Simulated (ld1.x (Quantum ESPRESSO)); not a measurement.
Pseudopotential generation for Ce: PAW, LDA (PZ), scalar-relativistic.

```
Element                 : Ce (Z = 58)
Generator               : ld1.x (Quantum ESPRESSO) 7.5
Type                    : PAW
Functional              : LDA (PZ)
Relativity              : scalar-relativistic
Frozen core             : [Kr] 4d10
Valence charge          : 12
Reference configuration : 4f1 5s2 5p6 5d0 6s0 6p0 (charge +3)
Partial waves           : 5s (bound): rcut 2.20, rcutus 2.65 bohr; 6s (bound, empty): rcut 2.20, rcutus 2.65 bohr; 5p (bound): rcut 2.15, rcutus 2.55 bohr; 6p (bound, empty): rcut 2.15, rcutus 2.55 bohr; 5d (bound, empty): rcut 2.55, rcutus 3.40 bohr; 5d channel at -1.15 Ry: rcut 2.55, rcutus 3.40 bohr; 4f (bound): rcut 0.85, rcutus 1.00 bohr; 4f channel at -1.7 Ry: rcut 0.85, rcutus 1.00 bohr
Local potential         : all-electron potential smoothed inside 2.95 bohr (lloc = -1)
Core correction         : Bessel-smoothed model core inside 0.95 bohr
Augmentation charge     : BG, radius 0.90 bohr
```

All-electron outer shells of the reference configuration (LDA (PZ), scalar-relativistic, ld1.x):

```json
{"shell": "4p", "level (eV)": "-234.26", "outermost node (bohr)": "0.33", "outermost maximum (bohr)": "0.62"}
{"shell": "4d", "level (eV)": "-134.05", "outermost node (bohr)": "0.31", "outermost maximum (bohr)": "0.66"}
{"shell": "5s", "level (eV)": "-63.90", "outermost node (bohr)": "0.75", "outermost maximum (bohr)": "1.37"}
{"shell": "5p", "level (eV)": "-46.09", "outermost node (bohr)": "0.81", "outermost maximum (bohr)": "1.53"}
{"shell": "4f", "level (eV)": "-28.98", "outermost node (bohr)": "–", "outermost maximum (bohr)": "0.71"}
{"shell": "5d", "level (eV)": "-23.80", "outermost node (bohr)": "0.92", "outermost maximum (bohr)": "2.02"}
{"shell": "6s", "level (eV)": "-20.69", "outermost node (bohr)": "1.76", "outermost maximum (bohr)": "3.13"}
{"shell": "6p", "level (eV)": "-15.96", "outermost node (bohr)": "2.02", "outermost maximum (bohr)": "3.63"}
```

Question: Is a potential produced?

Answer: No. ld1.x (Quantum ESPRESSO) 7.5 stopped with "new_paw_hamiltonian: negative rho": the spherical valence density built from the smooth waves and the augmentation charge turned negative at some radius.

Run time: the calculation behind this lasted 0.28 s of wall time on one thread (processor not recorded).
